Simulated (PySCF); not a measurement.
[LrF2]+ at several levels of theory

Computed with PySCF 2.14.0 (density fitting, no spin-orbit coupling) at the geometry relaxed with PBE0:

```xyz
3
[LrF2]+ (singlet)
Lr    0.0000    0.0000   -0.3245
F     1.5306    0.0000    0.8435
F    -1.5306    0.0000    0.8435
```

```json
{"level": "PBE0", "basis": "Lr Stuttgart RSC 1997 with ECP60, F def2-SVP", "state": "singlet", "HOMO (eV)": "-16.37", "gap (eV)": "7.17", "charge on Lr1 (e)": "1.61", "population of f-type functions on Lr1 (core shells left out)": "14.09", "dipole about the centre of mass (D)": "6.04", "largest force component (eV/Å)": "0.00"}
{"level": "PBE0", "basis": "Lr Stuttgart RSC 1997 with ECP60, F def2-TZVP", "state": "singlet", "HOMO (eV)": "-16.32", "gap (eV)": "7.16", "charge on Lr1 (e)": "1.83", "population of f-type functions on Lr1 (core shells left out)": "14.04", "dipole about the centre of mass (D)": "6.00", "largest force component (eV/Å)": "0.19"}
```

Charges are Mulliken's, which hang on the basis. The relaxation used the grid (50, 194), these runs (75, 302) or, all-electron (x2c bases, spin-free X2C Hamiltonian), (99, 590).

**Question.** A further run in the first row's basis gives HOMO (eV) -14.37, gap (eV) 4.19, charge on Lr1 (e) 1.45, population of f-type functions on Lr1 (core shells left out) 14.09, dipole about the centre of mass (D) 5.51, largest force component (eV/Å) 0.84. Which level was it?
A. B3LYP
B. BLYP

**Answer.** B. The others give HOMO -16.06 eV (B3LYP).

In the first row's basis the gap widens with exact exchange: 4.2 eV for BLYP (none); 6.4 to 7.2 eV for B3LYP, PBE0 (a fixed share).

No other spin state of this charge was computed.

Timing: 4 timed runs behind this (inputs of 3 atoms) took 5.5 to 20 s of wall time each, on 2 threads of Arm Neoverse V1. The hosts were shared with other jobs.
